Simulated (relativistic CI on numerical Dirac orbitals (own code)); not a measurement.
**Electric-dipole lines of Ac29+**

Computed by Dirac-Coulomb-Breit CI, separate exchange-only KLI orbitals for each configuration, model QED (radiative potential, 1s self-energy scaled to tabulated hydrogen-like ionisation energies), unscaled Slater integrals (own radial code, finite nucleus).

CI space (outside the closed core [Ar] 3d10 4s2): 4p⁶4d¹⁰4f¹⁴, 4p⁶4d¹⁰4f¹³5s, 4p⁶4d¹⁰4f¹²5s², 4p⁶4d¹⁰4f¹³5p, 4p⁶4d¹⁰4f¹²5s5p, 4p⁶4d¹⁰4f¹²5p², 4p⁶4d¹⁰4f¹³5d, 4p⁶4d¹⁰4f¹²5s5d, 4p⁶4d⁹4f¹³5s², 4p⁶4d¹⁰4f¹²5p5d, 4p⁶4d⁹4f¹⁴5s, 4p⁶4d¹⁰4f¹³5f, 4p⁶4d⁹4f¹³5s5p, 4p⁶4d¹⁰4f¹³6s, 4p⁶4d¹⁰4f¹²5d², 4p⁶4d⁹4f¹⁴5p, 4p⁶4d¹⁰4f¹³6p, 4p⁶4d⁹4f¹³5p², 4p⁶4d¹⁰4f¹³5g, 4p⁶4d⁹4f¹³5s5d, 4p⁶4d¹⁰4f¹³6d, 4p⁵4d¹⁰4f¹³5s², 4p⁶4d⁸4f¹⁴5s², 4p⁶4d⁹4f¹³5p5d, 4p⁶4d⁹4f¹⁴5d, 4p⁶4d¹⁰4f¹³6f, 4p⁶4d¹⁰4f¹³7s, 4p⁶4d¹⁰4f¹³7p, 4p⁵4d¹⁰4f¹³5s5p, 4p⁶4d⁸4f¹⁴5s5p, 4p⁶4d⁹4f¹³5d², 4p⁵4d¹⁰4f¹⁴5s, 4p⁶4d⁹4f¹⁴5f, 4p⁵4d¹⁰4f¹³5p², 4p⁶4d⁸4f¹⁴5p², 4p⁵4d¹⁰4f¹³5s5d. Levels of other configurations are missing.

| λ vac (nm) | Lower | Upper | A (s⁻¹) | log gf | S velocity/length |
| --- | --- | --- | --- | --- | --- |
| 3.4035 | 4p⁶4d¹⁰4f¹³5s ³F°4 [2] | 4p⁶4d¹⁰4f¹²5s5d ³G5 [397] | 9.75e+11 | 0.27 | 0.87 |
| 3.6950 | 4p⁶4d¹⁰4f¹³5s ³F°3 [3] | 4p⁶4d⁹4f¹⁴5s ¹D2 [287] | 3.23e+12 | 0.52 | 0.91 |
| 3.7011 | 4p⁶4d¹⁰4f¹³5s ³F°4 [2] | 4p⁶4d⁹4f¹⁴5s ³D3 [285] | 3.08e+12 | 0.65 | 0.91 |
| 7.6893 | 4p⁶4d¹⁰4f¹²5s5p ⁵I°6 [47] | 4p⁶4d¹⁰4f¹²5s5d ⁵K7 [337] | 6.53e+11 | 0.94 | 1.10 |
| 7.6946 | 4p⁶4d¹⁰4f¹²5s5p ³I°7 [33] | 4p⁶4d¹⁰4f¹²5s5d ³K8 [298] | 7.11e+11 | 1.03 | 1.11 |
| 7.7317 | 4p⁶4d¹⁰4f¹³5p ³D3 [6] | 4p⁶4d¹⁰4f¹³5d ³G°4 [82] | 2.55e+11 | 0.31 | 1.03 |
| 7.7621 | 4p⁶4d¹⁰4f¹³5p ³G4 [7] | 4p⁶4d¹⁰4f¹³5d ³G°4 [82] | 3.71e+11 | 0.48 | 0.97 |
| 7.7719 | 4p⁶4d¹⁰4f¹³5p ³D3 [6] | 4p⁶4d¹⁰4f¹³5d ³F°3 [80] | 4.78e+11 | 0.48 | 0.97 |
| 7.8575 | 4p⁶4d¹⁰4f¹³5p ³G3 [8] | 4p⁶4d¹⁰4f¹³5d ³H°4 [84] | 6.12e+11 | 0.71 | 1.04 |
| 7.8677 | 4p⁶4d¹⁰4f¹³5p ³G4 [7] | 4p⁶4d¹⁰4f¹³5d ³H°5 [79] | 6.18e+11 | 0.80 | 1.04 |
| 7.9338 | 4p⁶4d¹⁰4f¹³5p ³D3 [6] | 4p⁶4d¹⁰4f¹³5d ³P°2 [78] | 5.73e+11 | 0.43 | 0.92 |
| 9.5263 | 4p⁶4d¹⁰4f¹²5s² ¹I6 [26] | 4p⁶4d¹⁰4f¹²5s5p ¹I°6 [193] | 4.79e+11 | 0.93 | 0.98 |
| 9.6205 | 4p⁶4d¹⁰4f¹²5s² ³H6 [14] | 4p⁶4d¹⁰4f¹²5s5p ³H°6 [133] | 4.20e+11 | 0.88 | 0.99 |
| 9.6280 | 4p⁶4d¹⁰4f¹²5s² ³H5 [21] | 4p⁶4d¹⁰4f¹²5s5p ³H°5 [165] | 4.23e+11 | 0.81 | 0.98 |
| 9.6610 | 4p⁶4d¹⁰4f¹²5s² ³H4 [28] | 4p⁶4d¹⁰4f¹²5s5p ³H°4 [192] | 4.31e+11 | 0.73 | 0.98 |
| 9.6675 | 4p⁶4d¹⁰4f¹²5s² ³F4 [15] | 4p⁶4d¹⁰4f¹²5s5p ³G°5 [136] | 2.93e+11 | 0.65 | 1.09 |
| 9.7189 | 4p⁶4d¹⁰4f¹²5s² ³F4 [15] | 4p⁶4d¹⁰4f¹²5s5p ³F°4 [135] | 3.25e+11 | 0.62 | 0.99 |
| 9.7200 | 4p⁶4d¹⁰4f¹²5s² ³F4 [22] | 4p⁶4d¹⁰4f¹²5s5p ³G°5 [167] | 3.18e+11 | 0.70 | 1.10 |
| 9.7389 | 4p⁶4d¹⁰4f¹²5s² ³H4 [28] | 4p⁶4d¹⁰4f¹²5s5p ³I°5 [189] | 3.99e+11 | 0.80 | 1.11 |
| 9.7698 | 4p⁶4d¹⁰4f¹²5s² ³H6 [14] | 4p⁶4d¹⁰4f¹²5s5p ³I°7 [121] | 3.86e+11 | 0.92 | 1.12 |
| 9.7979 | 4p⁶4d¹⁰4f¹²5s² ¹I6 [26] | 4p⁶4d¹⁰4f¹²5s5p ¹K°7 [184] | 4.01e+11 | 0.94 | 1.14 |
| 9.8355 | 4p⁶4d¹⁰4f¹²5s² ¹I6 [26] | 4p⁶4d¹⁰4f¹²5s5p ¹H°5 [181] | 3.48e+11 | 0.74 | 0.86 |
| 9.9290 | 4p⁶4d¹⁰4f¹³5s ³F°4 [2] | 4p⁶4d¹⁰4f¹³5p ³F4 [13] | 1.75e+11 | 0.37 | 0.96 |
| 10.105 | 4p⁶4d¹⁰4f¹³5s ³F°3 [3] | 4p⁶4d¹⁰4f¹³5p ¹F3 [12] | 2.16e+11 | 0.36 | 0.96 |
| 10.177 | 4p⁶4d¹⁰4f¹³5s ³F°4 [2] | 4p⁶4d¹⁰4f¹³5p ³G5 [10] | 2.72e+11 | 0.67 | 1.07 |
| 10.181 | 4p⁶4d¹⁰4f¹³5s ¹F°3 [5] | 4p⁶4d¹⁰4f¹³5p ³G4 [17] | 2.69e+11 | 0.57 | 1.06 |
| 10.219 | 4p⁶4d¹⁰4f¹³5s ³F°3 [3] | 4p⁶4d¹⁰4f¹³5p ¹D2 [11] | 2.56e+11 | 0.30 | 0.90 |
| 11.322 | 4p⁶4d¹⁰4f¹³5p ³G5 [10] | 4p⁶4d¹⁰4f¹³5d ³H°6 [86] | 2.83e+11 | 0.85 | 1.05 |
| 11.326 | 4p⁶4d¹⁰4f¹³5p ³G4 [17] | 4p⁶4d¹⁰4f¹³5d ³H°5 [95] | 2.82e+11 | 0.78 | 1.04 |
| 11.341 | 4p⁶4d¹⁰4f¹³5p ³F4 [13] | 4p⁶4d¹⁰4f¹³5d ³G°5 [91] | 1.98e+11 | 0.62 | 1.02 |

Terms are leading LS components. Brackets give the number of a level in order of energy, since labels repeat. The list gives strong lines, with weight on those to low levels, among the lowest 400 of 5256 levels, so that lines to higher ones, which can be the strongest, are missing. Levels whose partners in the same complex of configurations lie outside the list can be far off, and so can their lines. Rates are taken at the computed energies, electric ones in the length gauge. A velocity-to-length ratio far from 1 marks an uncertain rate.

At this charge energies of transitions that change n are usually good to better than 1 %, and those within a shell (Δn = 0) to a few per cent.

LS names give the leading component of a level, which can be under half, so a name can repeat, a term be missing and a line seem to break the LS rules.

The calculation behind this took 8.6 s on one thread (processor not recorded).
